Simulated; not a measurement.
The numbers below are computed, except where a source is named.
Level of theory: scalar-relativistic Kohn-Sham, LB94 model potential, spin-polarised, spherical densities, finite nucleus; open shells are filled with parallel spins first (spin-orbit coupling, left out, can overturn this in heavy ions); Fermi nuclear charge, rms radius of each element as measured or else 0.836 A^(1/3) + 0.57 fm (a radial shooting solver on a logarithmic mesh with Libxc functionals). Response by self-consistent Sternheimer equations with the Hartree and adiabatic LDA kernel, the relativistic mass of each level held fixed and spin-orbit coupling left out. For heavy and open-shell atoms this level of theory can miss by tens of per cent. Rank Co, B, Lu3+, Ne+, Pu+ (NIST ground configurations) by static dipole polarisability, largest first.

Answer. Pu+ 48.58, Co 39.65, B 21.11, Lu3+ 4.312, Ne+ 1.324 bohr^3.

Run times: 5 timed runs behind this needed 0.17 to 3.6 s of wall time each (median 0.63 s), on one thread (processor not recorded).
